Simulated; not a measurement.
Values are calculated unless marked as measured or tabulated.
Ga2+, 29 electrons, occupied as [Ne] 3s2 3p5 3d10 4s1 4d1 (not the ground configuration). Code: a radial shooting solver on a logarithmic mesh with Libxc functionals. Model: Dirac Kohn-Sham, PBE, spin-unpolarised, spherical densities, finite nucleus; open shells fill j = l - 1/2 first; Fermi nuclear charge, rms radius 3.9973 fm.

X-ray form factor f0, the Fourier transform of the density (f0(0) = 29):

| sin(theta)/lambda (1/angstrom) | f0 (electrons) |
|---|---|
| 0.05 | 28.488 |
| 0.1 | 27.266 |
| 0.15 | 25.805 |
| 0.2 | 24.292 |
| 0.25 | 22.743 |
| 0.3 | 21.175 |
| 0.4 | 18.116 |
| 0.5 | 15.353 |
| 0.6 | 13.016 |
| 0.8 | 9.685 |
| 1 | 7.765 |
| 1.25 | 6.450 |
| 1.5 | 5.605 |
| 2 | 4.219 |

Run time: the run behind this needed 0.09 s of wall time on one thread (processor not recorded).
